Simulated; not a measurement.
B(NHMe2)H3 (C₂H₁₀BN), 14 atoms. Hardware: 4 threads of Arm Neoverse V1 on a shared host.

**Question.** How many basis functions does each of these runs have, and roughly what does it cost? PBE-D4/def2-TZVPD, charge -1 doublet at the geometry of the charge 0 singlet, energy, from earlier orbitals; r2SCAN-D4/def2-TZVPD, charge 0 singlet, energy, from earlier orbitals; PBE-D4/def2-TZVP, charge 0 singlet, energy, from earlier orbitals; PBE-D4/def2-TZVPD, charge 0 singlet, energy, from earlier orbitals; PBE0-D4/def2-SVP, charge -1 doublet at the geometry of the charge 0 singlet, energy with a search over starts; B3LYP-D4/6-31G, charge 0 singlet, energy; HF/STO-3G, charge 0 singlet, energy; PBE0-D4/def2-SVP, charge 0 singlet, energy, from earlier orbitals; revPBE-D4/def2-TZVP, charge 0 singlet, energy, from earlier orbitals; PBE-D4/def2-SVP, charge 0 singlet, energy, from earlier orbitals; PBE0-D4/def2-SVP, charge 1 doublet at the geometry of the charge 0 singlet, energy with a search over starts; BHLYP-D4/def2-TZVP, charge 0 singlet, energy, from earlier orbitals.

**Answer.** Other jobs shared the machine, so times can vary by a factor of up to 3. A dash marks memory too small to be measured apart from the calling script's.

```
                                                                                                          run  functions  fitting or Cholesky vectors  wall time  peak host memory (GiB)
                                                                          HF/STO-3G, charge 0 singlet, energy         30                          425      0.1 s                       –
                                                                     B3LYP-D4/6-31G, charge 0 singlet, energy         56                          832      0.7 s                       –
                                             PBE-D4/def2-SVP, charge 0 singlet, energy, from earlier orbitals        106                         1222     0.85 s                       –
                                            PBE0-D4/def2-SVP, charge 0 singlet, energy, from earlier orbitals        106                         1222     0.95 s                       –
                                         revPBE-D4/def2-TZVP, charge 0 singlet, energy, from earlier orbitals        184                         1124      1.4 s                       –
                                            PBE-D4/def2-TZVP, charge 0 singlet, energy, from earlier orbitals        184                         1124      1.4 s                       –
                                          BHLYP-D4/def2-TZVP, charge 0 singlet, energy, from earlier orbitals        184                         1260      1.6 s                       –
                                           PBE-D4/def2-TZVPD, charge 0 singlet, energy, from earlier orbitals        238                         1202      2.2 s                       –
PBE0-D4/def2-SVP, charge -1 doublet at the geometry of the charge 0 singlet, energy with a search over starts        106                         1222      2.3 s                       –
                                        r2SCAN-D4/def2-TZVPD, charge 0 singlet, energy, from earlier orbitals        238                         1202      3.8 s                       –
 PBE0-D4/def2-SVP, charge 1 doublet at the geometry of the charge 0 singlet, energy with a search over starts        106                         1222      8.5 s                       –
  PBE-D4/def2-TZVPD, charge -1 doublet at the geometry of the charge 0 singlet, energy, from earlier orbitals        238                         1718       18 s                    0.82
```
